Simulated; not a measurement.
Species: Fm I. Configuration: [Rn] 5f12 7s2. All-electron calculation, Dirac Kohn-Sham, PBEsol, spin-unpolarised, spherical densities, point nucleus; open shells are shared between the two j in proportion to 2j + 1; speed of light set to 274.072 atomic units (2 times the physical value, a model run). Program: a radial shooting solver on a logarithmic mesh with Libxc functionals.

Unscreened Slater integrals over Kohn-Sham orbitals (cm^-1). Large and small components are both included.

F0(7s1/2,7s1/2): 44471
F0(7s1/2,5f7/2): 57499
G3(7s1/2,5f7/2): 1808.1
F0(7s1/2,5f5/2): 57522
G3(7s1/2,5f5/2): 1782.1
F0(7s1/2,6p3/2): 55704
G1(7s1/2,6p3/2): 3588.9
F0(5f7/2,5f7/2): 191380
F2(5f7/2,5f7/2): 94546
F4(5f7/2,5f7/2): 61695
F6(5f7/2,5f7/2): 45307
F0(5f7/2,5f5/2): 192140
F2(5f7/2,5f5/2): 94959
F4(5f7/2,5f5/2): 61981
G2(5f7/2,5f5/2): 94925
G4(5f7/2,5f5/2): 61961
G6(5f7/2,5f5/2): 45509
F0(5f7/2,6p3/2): 135010
F2(5f7/2,6p3/2): 53577
G2(5f7/2,6p3/2): 30126
G4(5f7/2,6p3/2): 22719
F0(5f5/2,5f5/2): 192900
F2(5f5/2,5f5/2): 95382
F4(5f5/2,5f5/2): 62274
F0(5f5/2,6p3/2): 135260
F2(5f5/2,6p3/2): 53379
G2(5f5/2,6p3/2): 29677
G4(5f5/2,6p3/2): 22435
F0(6p3/2,6p3/2): 115020
F2(6p3/2,6p3/2): 62624

Run time: the run behind this took 0.2 s of wall time on one thread (processor not recorded).
